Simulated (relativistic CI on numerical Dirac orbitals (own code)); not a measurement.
**One change at a time: Og¹¹⁶⁺**

Base calculation: Dirac-Coulomb-Breit CI, KLI orbitals optimised for each configuration, a model potential for QED, unscaled Slater integrals.

Configuration list: 1s2, 1s 2s, 1s 2p, 1s 3s, 1s 3p, 1s 3d, 1s 4s, 1s 4p, 1s 4d, 1s 4f, 1s 5s, 1s 5p, 1s 5d, 1s 5f, 1s 5g, 1s 6s, 1s 6p, 1s 6d, 2s2. Levels of other configurations are missing.

The lowest level and the first level of each name with at least 55 % of one term (blank where a level has no safe partner in the second run):

```csv
Level,Base (eV),Shift (eV)
1s2 1S_0,0,0
1s 2p 3P°_1,177678,-3
1s 2s 3S_1,177911,-4
1s 2p 3P°_0,178062,-1
1s 2s 1S_0,178506,-2
1s 2p 3P°_2,194265,-4
1s 2p 1P°_1,194343,-3
1s 3p 3P°_1,216141,-4
1s 3s 3S_1,216223,-4
1s 3p 3P°_0,216233,-4
1s 3s 1S_0,216376,-5
1s 3d 3D_2,221073,-4
1s 3p 3P°_2,221075,-4
1s 3d 3D_1,221090,-4
1s 3p 1P°_1,221101,-4
1s 3d 3D_3,222037,-4
1s 3d 1D_2,222046,-4
1s 4p 3P°_1,228769,-4
1s 4s 3S_1,228803,-4
1s 4p 3P°_0,228803,-4
1s 4s 1S_0,228862,-5
1s 4d 3D_2,230792,-4
```

At this charge energies of transitions that change n are usually good to better than 1 %, and those within a shell (Δn = 0) to a few per cent.

Question: One thing was changed in a second run, which moved the levels as shown. Which?
A. configuration mixing switched off
B. Breit term removed
C. QED terms removed

Answer: A. Configuration mixing switched off. Without mixing, levels that were pushed by configurations of the same parity and J return to their single-configuration places.

LS names give the leading component of a level, which can be under half, so a name can repeat, a term be missing and a line seem to break the LS rules.

Of two timed runs behind this, the shorter needed 2.8 s of wall time and the longer 3 s, on one thread (processor not recorded).
